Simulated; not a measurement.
Basis-set series for C$_{8}$H$_{21}$InO (`C[CH2][In-]([CH2]C)([CH2]C)[O+](C)C`). Total charge 0; spin multiplicity 1. In: def2 effective core potential. The geometry is a stationary point of PBE0-D4/def2-TZVP. It is one conformer, not always the lowest.

```
functional       basis  functions  energy (Eh)  HOMO (eV)  LUMO (eV)
   PBE0-D4    def2-SVP        257   -582.06494      -5.96       0.54
   PBE0-D4  def2-QZVPP       1225   -582.53169      -6.04       0.09
   ωB97M-V    def2-SVP        257   -582.22403      -8.13       2.04
   ωB97M-V  def2-QZVPP       1225   -582.71646      -8.21       0.98
```

Give the rows for def2-TZVPP. (Estimate.)

Computed: 
| functional | basis | functions | energy (Eh) | HOMO (eV) | LUMO (eV) |
| --- | --- | --- | --- | --- | --- |
| PBE0-D4 | def2-TZVPP | 623 | -582.50748 | -6.03 | 0.22 |
| ωB97M-V | def2-TZVPP | 623 | -582.69244 | -8.20 | 1.34 |

Positive LUMOs are unbound and depend on the basis.

Wall-clock times of runs on this molecule (31 atoms): PBE0-D4/def2-SVP single point, 1.5 s; PBE0-D4/def2-TZVP relaxation, 30 s. They ran on one NVIDIA H100 GPU, with 11 threads (processor not recorded). The program was a development build.
